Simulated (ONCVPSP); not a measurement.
**Transferability test, ONCV potential for radium (Ra)**

ONCVPSP 4.0.1 input, shortened (lines: element, Z, core and valence counts, functional; n l f; lmax; l rc ep ncon nbas qcut; lloc lpopt rc5 dvloc0; l nproj debl; icmod fcfact rcfact), PBE, scalar-relativistic:

```
  Ra 88.00   13    3        4      upf
    1    0    2.00
    2    0    2.00
    2    1    6.00
    3    0    2.00
    3    1    6.00
    3    2   10.00
    4    0    2.00
    4    1    6.00
    4    2   10.00
    4    3   14.00
    5    0    2.00
    5    1    6.00
    5    2   10.00
    6    0    2.00
    6    1    6.00
    7    0    2.00
    2
    0    3.20    0.00    4    8    3.60
    1    2.70    0.00    3    8    5.00
    2    2.55    0.24    3    6    3.60
    4    5    1.70    0.00
    0    3    2.70
    1    2    3.40
    2    2    1.20
    2    0.55    0.85
```

In the d channel the program set the typed energies aside and used 0.050, 1.250 Ha.

Energies are relative to the spin-unpolarised reference configuration 6s2 6p6 7s2; without spin polarisation the order of configurations can differ from experiment.

```tsv
valence configuration	charge	ΔE all-electron (eV)	error AE − PS (meV)
6s2 6p6 7s1	+1	5.446	-1.5
6s2 6p6 7s0	+2	15.593	-6.9
6s2 6p6 7s1.5	+0.5	2.169	-0.5
6s2 6p6 7s1 7p1	0	2.341	+3.6
```

Levels in the configuration 6s2 6p6 7s0:

| level | all-electron (eV) | pseudo (eV) |
| --- | --- | --- |
| 6s | -47.244 | -47.329 |
| 6p | -28.659 | -28.660 |

Note: no bound ghost flagged; GHOST(+) flagged for s at 63.0 eV, p at 105.1 eV.

Timing: the ONCVPSP run behind this needed 4.8 s of wall time on one thread (processor not recorded).
